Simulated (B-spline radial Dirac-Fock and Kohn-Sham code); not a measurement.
**Th²⁺: non-radiative channels of the M2 vacancy**

System: Th²⁺ in the configuration [Rn] 5f1 6d1.

Method: independent-particle rates on relativistic LDA orbitals of the hole state (multipoles up to L = 3, Coulomb Auger matrix elements, transition energies from Dirac-Fock). Computed with a radial atomic solver. Kinetic energies are configuration averages from the vacuum level; the two-hole energies are estimated from single-hole states.

| transition | kinetic energy (eV) | width (meV) | share (%) |
| --- | --- | --- | --- |
| M2-M3N5 | 42.09 | 227 | 1.6 |
| M2-M4N2 | 101.4 | 830 | 5.8 |
| M2-M5N2 | 259.5 | 925 | 6.4 |
| M2-M4N3 | 308.8 | 613 | 4.3 |
| M2-M3N6 | 377.3 | 485 | 3.4 |
| M2-M3N7 | 387.8 | 405 | 2.8 |
| M2-M4N4 | 564.3 | 281 | 2.0 |
| M2-M4N5 | 601.3 | 418 | 2.9 |
| M2-M4N6 | 939.7 | 2620 | 18.2 |
| M2-M4N7 | 947.5 | 4120 | 28.6 |
| M2-M4O1 | 1003.2 | 194 | 1.4 |
| M2-M4O2 | 1066.6 | 158 | 1.1 |
| M2-N2N4 | 2891.1 | 151 | 1.0 |
| M2-N2N5 | 2923.8 | 236 | 1.6 |
| M2-N2N7 | 3268.5 | 160 | 1.1 |
| M2-N6N7 | 4102.2 | 166 | 1.2 |

Coster-Kronig rates are the weakest part of this model and often come out 1.5 to 2.5 times too large. The listed channels hold 83 % of the non-radiative rate. Summed by principal shells, of 14.4 eV in all: MMN 79.8 %, MNN 9.1 %, MMO 7.5 %, MNO 2.2 %, MMP 1.0 %, MNP 0.3 %.
